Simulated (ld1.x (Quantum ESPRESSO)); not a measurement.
Building the TM potential for Nb (BP86, scalar-relativistic).

```
Element                 : niobium
Generator               : ld1.x (Quantum ESPRESSO) 7.5
Type                    : norm-conserving Troullier–Martins (Kleinman–Bylander form)
Functional              : BP86
Relativity              : scalar-relativistic
Frozen core             : [Ar] 3d10
Valence charge          : 13
Reference configuration : 4s2 4p6 4d2 5s0 5p0 (charge +3)
Partial waves           : 4s (bound): rc 1.15 bohr; 4p (bound): rc 2.20 bohr; 4d (bound): rc 1.70 bohr
Local potential         : the d channel
Core correction         : Bessel-smoothed model core inside 1.15 bohr
```

All-electron outer shells of the reference configuration (BP86, scalar-relativistic, ld1.x):

```
shell  level (eV)  outermost node (bohr)  outermost maximum (bohr)
   3d     -227.84                      –                      0.33
   4s      -89.02                   0.53                      1.02
   4p      -64.70                   0.54                      1.12
   4d      -30.65                   0.55                      1.40
   5s      -25.37                   1.36                      2.55
   5p      -19.56                   1.52                      2.93
```

Problem. Does the generator finish with these settings?

Solution. Yes, a potential is produced.

Problem. Estimate the cutoffs (Ry, on a coarse ladder) from which the occupation-weighted sum of valence levels, in a spherical-Bessel basis at the reference potential, stays within 10 and 1 mRy of its value at 400 Ry.

Solution. 90 Ry and 160 Ry.

Problem. Does the potential have ghost states?

Solution. No extra level below or beside the all-electron valence levels (s, p, d, f tested).

Problem. Which valence shell sets the plane-wave cutoff?

Solution. 4s: its level needs 140 Ry to come within 1 mRy, against 40 Ry for 4d.

Problem. Tests: 4s2 4p6 4d4 5s1 5p0; 4s2 4p6 4d4 5s0 5p0; 4s2 4p6 4d3 5s0 5p0; 4s2 4p6 4d5 5s0 5p0; 4s2 4p6 4d4.5 5s0.5 5p0; 4s2 4p6 4d4 5s0 5p1; 4s1 4p6 4d4 5s1 5p0. Which has the largest error in its energy relative to the reference configuration, and how large is it?

Solution. 4s1 4p6 4d4 5s1 5p0, with -93 meV (all-electron minus pseudo) on +18.38 eV.

Timing: the calculation behind this took 1.2 s of wall time on one thread (processor not recorded).
